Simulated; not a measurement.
Values are calculated unless marked as measured or tabulated.
Exchange energies: the exact (Fock) value of the Kohn-Sham orbitals and density-functional approximations, in hartree. Species: Sb4+ [Kr] 4d10 5s1; Lu+ [Xe] 4f14 6s2; Fr [Rn] 7s1. Level of theory: non-relativistic Kohn-Sham, PBE, spin-polarised, spherical densities, point nucleus (a radial shooting solver on a logarithmic mesh with Libxc functionals). Every spin shell is full or empty, so the densities are truly spherical. Functionals are evaluated on that one density, not self-consistently.

| functional | Sb4+ | Lu+ | Fr |
|---|---|---|---|
| exact | -162.684 | -282.260 | -394.333 |
| LDA | -154.77 | -271.51 | -379.72 |
| PBEsol | -158.97 | -277.56 | -387.31 |
| RPBE | -162.27 | -282.31 | -393.27 |
| PW91 | -162.62 | -283.06 | -394.34 |
| SOGGA | -158.95 | -277.54 | -387.29 |
| B86b | -162.63 | -282.96 | -394.15 |
| G96 | -163.22 | -284.19 | -396.01 |
| EV93 | -162.19 | -281.59 | -392.04 |
| TPSS | -162.18 | -281.77 | -392.41 |
| revTPSS | -161.16 | -280.30 | -390.64 |

Time and hardware: 3 timed runs behind this took 0.3 to 0.45 s of wall time each, on one thread (processor not recorded).
